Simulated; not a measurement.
The numbers below are computed, except where a source is named.
Minus the highest occupied eigenvalue as an estimate of the ionisation energy, Os40+ to Os59+. The LB94 potential has the -1/r tail that LDA and GGA lack but no energy functional. Level of theory: scalar-relativistic Kohn-Sham, LB94 model potential, spin-polarised, spherical densities, finite nucleus; open shells are filled with parallel spins first (spin-orbit coupling, left out, can overturn this in heavy ions); Fermi nuclear charge, rms radius 5.4126 fm (a radial shooting solver on a logarithmic mesh with Libxc functionals).

| species | configuration | HOMO | -e(HOMO) (eV) | <r> (bohr) | IE, NIST (eV) | kind |
|---|---|---|---|---|---|---|
| Os40+ | [Kr] | 4p | 2031.2 | 0.400 | 1996 | theory |
| Os41+ | [Ar] 3d10 4s2 4p5 | 4p down | 2089.0 | 0.398 | 2052 | theory |
| Os42+ | [Ar] 3d10 4s2 4p4 | 4p down | 2147.4 | 0.395 | 2112 | theory |
| Os43+ | [Ar] 3d10 4s2 4p3 | 4p up | 2211.3 | 0.394 | 2168 | theory |
| Os44+ | [Ar] 3d10 4s2 4p2 | 4p up | 2270.5 | 0.391 | 2336 | theory |
| Os45+ | [Ar] 3d10 4s2 4p1 | 4p up | 2330.2 | 0.389 | 2400 | theory |
| Os46+ | [Ar] 3d10 4s2 | 4s | 2577.5 | 0.377 | 2552 | theory |
| Os47+ | [Ar] 3d10 4s1 | 4s up | 2641.3 | 0.375 | 2616 | semi-emp. |
| Os48+ | [Ar] 3d10 | 3d | 4387.4 | 0.171 | 4374 | theory |
| Os49+ | [Ar] 3d9 | 3d down | 4519.2 | 0.169 | 4501 | theory |
| Os50+ | [Ar] 3d8 | 3d down | 4652.2 | 0.168 | 4635 | theory |
| Os51+ | [Ar] 3d7 | 3d down | 4786.4 | 0.167 | 4779 | theory |
| Os52+ | [Ar] 3d6 | 3d down | 4921.5 | 0.166 | 4917 | theory |
| Os53+ | [Ar] 3d5 | 3d up | 5086.6 | 0.164 | 5052 | theory |
| Os54+ | [Ar] 3d4 | 3d up | 5226.4 | 0.163 | 5280 | theory |
| Os55+ | [Ar] 3d3 | 3d up | 5367.5 | 0.162 | 5421 | theory |
| Os56+ | [Ar] 3d2 | 3d up | 5509.6 | 0.161 | 5575 | theory |
| Os57+ | [Ar] 3d1 | 3d up | 5652.7 | 0.159 | 5717 | theory |
| Os58+ | [Ar] | 3p | 6227.3 | 0.179 | 6115 | theory |
| Os59+ | [Ne] 3s2 3p5 | 3p down | 6355.6 | 0.178 | 6240 | theory |

Reference values: NIST Atomic Spectra Database (exp. = measured, semi-emp. = semi-empirical, theory = theoretical value adopted there). Open shells are spherical and high-spin; term and fine-structure splittings are not resolved. Spin-orbit splitting is averaged out at the scalar-relativistic level.

Time and hardware: 20 timed runs behind this took 0.1 to 0.15 s of wall time each (median 0.12 s), on one thread (processor not recorded).
